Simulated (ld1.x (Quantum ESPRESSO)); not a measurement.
Pseudopotential generation for uranium (U): ultrasoft, LDA (PZ), fully relativistic.

ld1.x (Quantum ESPRESSO) 7.5 input, shortened:

```
&input
   title='U', zed=92., rel=2, dft='PZ', iswitch=3,
   config='[Rn] 5f3 6d1 7s1 7p0', rel_dist='average'
 /
 &inputp
   pseudotype=3, tm=.true., lloc=-1, rcloc=3.45,
   nlcc=.false.,
   which_augfun='PSQ', rmatch_augfun_nc=.true.
 /
8
6S  1  0   2.00   0.00  1.85  2.30  0.0
7S  2  0   1.00   0.00  1.85  2.30  0.0
6P  2  1   6.00   0.00  2.65  3.25  0.0
7P  3  1   0.00   0.00  2.65  3.25  0.0
6D  3  2   1.00   0.00  3.50  3.80  0.0
6D  3  2   0.00  -0.30  3.50  3.80  0.0
5F  4  3   3.00   0.00  1.45  1.65  0.0
5F  4  3   0.00   2.55  1.45  1.65  0.0
 &test
   configts(1)='5f3 6s2 6p6 6d1 7s1 7p0'
 /
```

Open shells are filled in proportion to 2j + 1 (rel_dist='average').

All-electron outer shells of the reference configuration (LDA (PZ), scalar-relativistic, ld1.x):

| shell | level (eV) | outermost node (bohr) | outermost maximum (bohr) |
| --- | --- | --- | --- |
| 5p | -213.30 | 0.41 | 0.71 |
| 5d | -105.13 | 0.43 | 0.80 |
| 6s | -54.23 | 0.78 | 1.35 |
| 6p | -29.50 | 0.89 | 1.61 |
| 5f | -9.59 | 0.44 | 1.07 |
| 7s | -9.57 | 1.74 | 3.33 |
| 6d | -8.10 | 1.07 | 2.35 |
| 7p | -5.49 | 2.18 | 4.39 |

Results:

```json
{
 "Largest excitation error": "-314 meV (all-electron minus pseudo) for 5f2 6s2 6p6 6d0 7s0 7p0, out of 7 test configurations",
 "Lowest eigenvalue of the overlap operator": "0.10 (p3/2 channel)",
 "Density cutoff estimated by the generator": "331 Ry"
}
```

An occupied level of the Bessel-basis test differs from the generator's by 0.04 Ry, so cutoffs and ghosts were not judged.

Generation and tests took about 4.7 s on one core of a shared server CPU.
